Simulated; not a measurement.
Values are calculated unless marked as measured or tabulated.
Cm4+, 92 electrons, occupied as [Rn] 5f6. Level of theory: scalar-relativistic Kohn-Sham, PBE, spin-polarised, spherical densities, finite nucleus; open shells are filled with parallel spins first (spin-orbit coupling, left out, can overturn this in heavy ions); Fermi nuclear charge, rms radius 5.8153 fm (a radial shooting solver on a logarithmic mesh with Libxc functionals).

Radial electron density D(r) = 4 pi r^2 rho(r):

r (bohr),D(r) (e/bohr),spin D(r)
0.002241,68.92,-0.000119
0.002589,79.08,-0.000135
0.003014,90.40,-0.000151
0.00348,101.3,-0.000166
0.004019,112.0,-0.000180
0.004642,121.9,-0.000192
0.005404,130.6,-0.000203
0.006241,136.8,-0.000213
0.007208,140.1,-0.000224
0.008324,140.5,-0.000243
0.009613,137.9,-0.000276
0.01119,132.8,-0.000342
0.01292,127.4,-0.000451
0.01493,123.5,-0.000626
0.01724,123.4,-0.000887
0.02007,129.5,-0.00128
0.02318,141.7,-0.00177
0.02677,158.4,-0.00238
0.03091,175.7,-0.00307
0.0357,188.1,-0.00370
0.04156,190.7,-0.00390
0.048,182.0,-0.00257
0.05543,166.9,0.00277
0.06402,154.2,0.0174
0.07452,152.6,0.0537
0.08607,164.1,0.124
0.0994,179.8,0.252
0.1148,185.2,0.455
0.1326,171.6,0.740
0.1543,142.8,1.10
0.1782,120.5,1.43
0.2058,117.2,1.62
0.2377,128.8,1.55
0.2768,136.2,1.15
0.3196,123.2,0.564
0.3691,94.33,0.0690
0.4263,65.97,0.0337
0.4923,50.28,0.733
0.5731,45.82,2.25
0.6619,43.58,4.04
0.7644,37.64,5.54
0.8828,29.27,6.26
1.028,21.58,6.00
1.187,16.66,5.01
1.371,13.02,3.67
1.583,9.561,2.34
1.828,6.160,1.28
2.128,3.210,0.570
2.458,1.412,0.221
2.839,0.4989,0.0714
3.278,0.1375,0.0192
3.817,0.02571,0.00387
4.408,0.003736,0.000665
5.09,0.0003755,0.0000863

D(r) has 4 maxima, at r = 0.00787, 0.0396, 0.112, 0.272 bohr, and minima at 0.0162, 0.0705, 0.196 bohr, inside which lie 1.83, 10.82, 30.23 electrons.

Cost: the calculation behind this needed 0.35 s of wall time on one thread (processor not recorded).
